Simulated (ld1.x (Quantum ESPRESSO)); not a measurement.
**Es: TM semilocal pseudisation with PBEsol, scalar-relativistic reference atom.**

- Element: einsteinium (Es)
- Generator: ld1.x (Quantum ESPRESSO) 7.5
- Type: norm-conserving Troullier–Martins (semilocal form)
- Functional: PBEsol
- Relativity: scalar-relativistic
- Frozen core: [Xe] 4f14
- Valence charge: 31
- Reference configuration: 5d10 5f11 6s2 6p6 6d0 7s0 7p0 (charge +2)
- Partial waves: 6s (bound): rc 2.00 bohr; 6p (bound): rc 2.15 bohr; 5d (bound): rc 0.85 bohr; 5f (bound): rc 0.95 bohr
- Local potential: the f channel
- Core correction: none

Calculated quality:

| Property | Result |
| --- | --- |
| Cutoffs needed | 230 Ry and over 300 Ry (the cutoffs (Ry, on a coarse ladder) from which the occupation-weighted sum of valence levels, in a spherical-Bessel basis at the reference potential, stays within 10 and 1 mRy of its value at 400 Ry) |
| Ghost test | no extra level below or beside the all-electron valence levels (s, p, d, f tested); the semilocal form is local in each channel, so this says nothing of the separable form that plane-wave codes build from it (spherical-Bessel basis up to 400 Ry, 20 bohr box) |
| Configuration tests | 2 of 7 tests not solved or not reliable; not counted: 5d10 5f11 6s2 6p6 6d0 7s0 7p2 (an occupied level unbound or not found, printed error -7.5 eV); 5d10 5f11 6s2 6p6 6d0 7s0 7p1 (an occupied level unbound or not found, printed error -1.9 eV) |

Generation and tests took about 5.4 s on one core of a shared server CPU.
